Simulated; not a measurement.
Reaction (hydrogenolysis of the Si–B bond): `CB(O)[SiH2]I` + H₂ → `[SiH3]I` + `CBO`

Isolated molecules relaxed with PBE0-D4/def2-TZVP; ΔE leaves out vibrations. CCSD(T)/CBS is the MP2 limit (def2-TZVPP, def2-QZVPP) plus CCSD(T) − MP2 in def2-TZVPP, frozen cores. This one scheme is used for every species. Functionals use def2-TZVPP. B3LYP here is the variant with VWN-RPA as its local correlation; programs differ in this. def2 core potentials past Kr. For I outer-core shells are correlated without core-valence functions, which leaves a few kJ/mol of doubt a bond. Each species was taken in one conformer, which may not be the lowest.

CCSD(T)/CBS gives -34.8 kJ/mol.

Q: Another level gave -44.6 kJ/mol. Which?
A. CCSD(T)/def2-TZVPP
B. B2PLYP/def2-TZVPP
C. B3LYP/def2-TZVPP
D. PBE-D4/def2-TZVPP

A: B. B2PLYP -44.6, CCSD(T)/def2-TZVPP -37.2, B3LYP -48.7, PBE-D4 -21.1 kJ/mol.

Largest T1 diagnostic among the species: 0.012.

The D4 term adds +14.5 kJ/mol with B3LYP and +8.3 kJ/mol with PBE0; it sums over pairs of atoms, weighted by their polarisabilities, and B3LYP, whose exchange is more repulsive, gets the larger term. From PBE to PBE0 (25 % exact exchange), in def2-TZVPP and without D4, ΔE moves by −7.1 kJ/mol.

CCSD(T)/CBS has its own doubt, a few kJ/mol and more with outer-core shells, so smaller differences from it don't rank the levels.

Wall-clock times of runs on species here (2 to 8 atoms): CCSD(T)/def2-QZVPP single point, 0.15 s; PBE0-D4/def2-TZVP vibrational analysis (3 runs), 0.15 to 46 s each. They ran on 2 threads (processor not recorded). The program was a development build.
